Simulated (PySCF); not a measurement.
Species: C₈H₁₂.
Cartesian coordinates in Å at the PBE0-D3(BJ)/def2-SVP level; atoms count from 1:
```xyz
20
C8H12 angstrom
C     -2.5928   -0.3808    0.1533
C     -1.1825   -0.0702   -0.1993
C     -0.4893   -0.3800   -1.3080
C      0.9517    0.0228   -1.0804
C      1.5202   -0.9722   -0.0279
C      0.7223   -0.6098    1.2494
C     -0.1905    0.5538    0.7688
C      0.7509    1.2708   -0.2079
H     -3.1145   -0.8909   -0.6691
H     -3.1535    0.5357    0.4031
H     -2.6431   -1.0297    1.0447
H     -0.8571   -0.9408   -2.1703
H      1.5729    0.1331   -1.9796
H      1.3824   -2.0173   -0.3400
H      2.6004   -0.8107    0.1142
H      0.1351   -1.4516    1.6454
H      1.3888   -0.2685    2.0566
H     -0.6298    1.1510    1.5805
H      0.2597    2.0935   -0.7478
H      1.6794    1.6351    0.2621
```

Definitions: NICS(0) = −σiso at the ring centroid; NICS(1) = −σiso and NICS(1)zz = −σzz at ±1 Å along the ring normal z. Level: GIAO CAM-B3LYP/pcSseg-1 (PySCF, non-relativistic, gas phase) on the PBE0-D3(BJ)/def2-SVP geometry, one conformer.

Ring bond lengths (Å): C2–C3 1.344, C3–C4 1.513, C4–C8 1.536, C8–C7 1.534, C7–C2 1.520; C4–C5 1.556, C5–C6 1.549, C6–C7 1.555, C7–C8 1.534, C8–C4 1.536.

**Question.** Give the NICS values of each ring in ppm.

**Answer.** 
| ring | type | NICS(0) | NICS(1), two faces | NICS(1)zz, two faces | rms pucker (Å) | centre to ring atoms, mean (Å) |
| --- | --- | --- | --- | --- | --- | --- |
| C2–C3–C4–C8–C7 | 5-membered carbocycle; formal bonds 1 double, 4 single | -6.4 | -6.0 / -8.7 | -6.5 / -10.6 | 0.25 | 1.23 |
| C4–C5–C6–C7–C8 | 5-membered carbocycle; formal bonds all single | -8.2 | -8.8 / -4.3 | -16.5 / -5.5 | 0.28 | 1.27 |

**Question.** What can be read from them?

**Answer.** 
- C2–C3–C4–C8–C7: mean NICS(1)zz -8.5 ppm, shielded. C4, C7, C8 have four or more neighbours, so the value isn't read as a sign of a π ring current. The two faces differ by 4.1 ppm, so no symmetry operation interchanges them.
- C4–C5–C6–C7–C8: mean NICS(1)zz -11.0 ppm, shielded. C4, C5, C6, C7, C8 have four or more neighbours; no verdict on aromaticity is drawn. The two faces differ by 11.0 ppm, so no symmetry operation interchanges them.

**Question.** What is the mean of the two in-plane components of NICS at the first NICS(1) probe listed for ring C2–C3–C4–C8–C7, 1 Å off the ring?

**Answer.** The isotropic value is a third of the trace: (3 × -6.0 − (-6.5))/2 = -5.8 ppm.

**Question.** What are the shieldings of the ring atoms and their hydrogens in the same run (means over atoms taken as equivalent)?

**Answer.** 
```tsv
atoms	environment	σ isotropic (ppm)
C2	fully substituted alkene carbon	22.8
C3	alkene CH carbon	41.3
C4	sp3 carbon at a ring junction	137.6
C5	ring CH2 carbon	152.6
C6	ring CH2 carbon	155.7
C7	sp3 carbon at a ring junction	133.6
C8	ring CH2 carbon	131.0
H12	vinylic hydrogen	25.53
H13	methine hydrogen	28.86
H14	methylene hydrogen	30.32
H15	methylene hydrogen	29.73
H16	methylene hydrogen	30.45
H17	methylene hydrogen	29.83
H18	methine hydrogen	29.09
```

The list is cut; further classes of hydrogen are left out.

**Question.** How do the values depend on the level or the medium?

**Answer.** 
| level | NICS(0), C2–C3–C4–C8–C7 | mean NICS(1)zz, C2–C3–C4–C8–C7 | NICS(0), C4–C5–C6–C7–C8 | mean NICS(1)zz, C4–C5–C6–C7–C8 |
| --- | --- | --- | --- | --- |
| CAM-B3LYP/pcSseg-1, gas | -6.4 | -8.5 | -8.2 | -11.0 |
| PBE0/pcSseg-1, gas | -6.8 | -8.9 | -8.7 | -11.4 |

The geometry is the same throughout.

Wall-clock times with 20 atoms in the input: PBE0/pcSseg-1 NMR shielding, 43 s; CAM-B3LYP/pcSseg-1 NMR shielding, 55 s. They ran on one thread (processor not recorded). Each time covers all that its run computed.
